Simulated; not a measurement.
All-electron atom: Fm7+ in [Hg] 5f(5/2: 6, 7/2: 2) 6p(1/2: 1, 3/2: 4) (not the ground configuration).

Calculated with a radial shooting solver on a logarithmic mesh with Libxc functionals: Dirac Kohn-Sham, relativistic LDA (MacDonald-Vosko exchange, VWN5 correlation), spin-unpolarised, spherical densities, finite nucleus; Fermi nuclear charge, rms radius 5.89 fm (estimated from 0.836 A^(1/3) + 0.57 fm).

Energy parts (hartree):
part                       energy
total                 -34758.7398
kinetic                44492.0571
electron-nucleus      -91265.4670
Hartree                12460.3735
exchange-correlation    -445.7035

Orbitals (lengths in bohr, moments of r in powers of bohr; r(max) is where P^2 peaks; r(90%) holds 90 % of the orbital's charge):
orbital  occ.  eigenvalue (hartree)  r(90%)      <r^2>    r(max)       <r^4>
1s1/2       2             -5184.081  0.0226  0.0002074  0.006971   1.267e-07
2s1/2       2             -1004.254  0.0793   0.003008   0.04278  0.00001641
2p1/2       2             -972.9614  0.0681   0.002027   0.02971   9.093e-06
2p3/2       4             -761.8438  0.0831   0.003180   0.03970  0.00001992
3s1/2       2             -263.2312   0.193    0.01951    0.1213   0.0005809
3p1/2       2             -248.6003   0.184    0.01733    0.1115   0.0004828
3p3/2       4             -198.8266   0.212    0.02333    0.1311   0.0008524
3d3/2       4             -175.8152   0.189    0.01729    0.1000   0.0005259
3d5/2       6             -166.1798   0.196    0.01886    0.1051   0.0006153
4s1/2       2             -73.06072   0.402    0.08886    0.2686     0.01130
4p1/2       2             -66.22347   0.402    0.08751    0.2635     0.01121
4p3/2       4             -52.68422   0.455     0.1132    0.3007     0.01857
4d3/2       4             -41.86967   0.457     0.1099    0.2869     0.01847
4d5/2       6             -39.44900   0.472     0.1177    0.2972     0.02110
4f5/2       6             -25.12519   0.464     0.1061    0.2474     0.01951
4f7/2       8             -24.44921   0.471     0.1097    0.2518     0.02078
5s1/2       2             -19.80482   0.800     0.3607    0.5453      0.1814
5p1/2       2             -16.95914   0.829     0.3830    0.5557      0.2078
5p3/2       4             -13.40098   0.942     0.4939    0.6292      0.3456
5d3/2       4              -9.20686    1.04     0.5876    0.6639      0.5109
5d5/2       6              -8.66773    1.08     0.6306    0.6866      0.5887
6s1/2       2              -5.72033    1.66      1.560     1.114       3.375
6p1/2       1              -4.77651    1.80      1.813     1.186       4.615
6p3/2       4              -4.04616    2.05      2.344     1.354       7.657
5f5/2       6              -3.94373    1.44      1.040    0.7922       1.832
5f7/2       2              -3.85167    1.47      1.081    0.8064       1.977

The highest occupied level is 5f7/2 at -104.81 eV. Summed over all electrons, <r^2> = 36.15 bohr^2, which gives a Langevin (diamagnetic) susceptibility term of -28.6 x 10^-6 cm^3/mol.

The run behind this took 0.25 s on one thread (processor not recorded).
